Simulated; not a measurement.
One change: `C[SiH](N)[AlH][Cl]` becomes `B[SiH2][SiH](C)N`.

PBE0-D4/def2-TZVP geometries, multiplicity 1. Each molecule was computed in one conformer, which needn't be the lowest.

| property | `C[SiH](N)[AlH][Cl]` |
| --- | --- |
| size of the dipole moment (B3LYP/def2-TZVPP) / D | 2.62 |
| size of the dipole moment (PBE/def2-TZVPP) / D | 2.58 |
| LUMO energy (ωB97M-V/def2-TZVPP) / eV | -0.08 |
| HOMO energy (ωB97M-V/def2-TZVPP) / eV | -9.12 |
| LUMO energy (PBE0/def2-TZVPP) / eV | -1.72 |
| LUMO energy (B3LYP/def2-TZVPP) / eV | -1.90 |

(1) Give the same properties after the change, and the shifts. (Best estimate.)

Results:

(1) The calculation gave: 
```tsv
property	`B[SiH2][SiH](C)N`	shift
size of the dipole moment (B3LYP/def2-TZVPP) / D	1.04	-1.58
size of the dipole moment (PBE/def2-TZVPP) / D	1.26	-1.32
LUMO energy (ωB97M-V/def2-TZVPP) / eV	-0.37	-0.29
HOMO energy (ωB97M-V/def2-TZVPP) / eV	-8.81	0.31
LUMO energy (PBE0/def2-TZVPP) / eV	-2.24	-0.52
LUMO energy (B3LYP/def2-TZVPP) / eV	-2.42	-0.52
```

With PBE0 the HOMO rises by 0.29 eV and the LUMO falls by 0.52 eV, so the gap narrows by about 0.81 eV. PBE moves the HOMO by 0.16 eV and ωB97M-V by 0.31 eV. Dipoles are sizes alone; their direction can turn.

B3LYP here is the variant with VWN-RPA as its local correlation; programs differ in this.

Wall times of runs on species here (12 to 15 atoms): PBE0-D4/def2-TZVPP single point (2 runs), 1.6 to 4.2 s each; wB97M-V/def2-TZVPP single point (2 runs), 5.5 to 15 s each; PBE0-D4/def2-TZVP relaxation (2 runs), 22 to 66 s each. They ran on 4 threads of AMD EPYC 9R45 or Arm Neoverse V1. The hosts were shared, and the program was a development build.
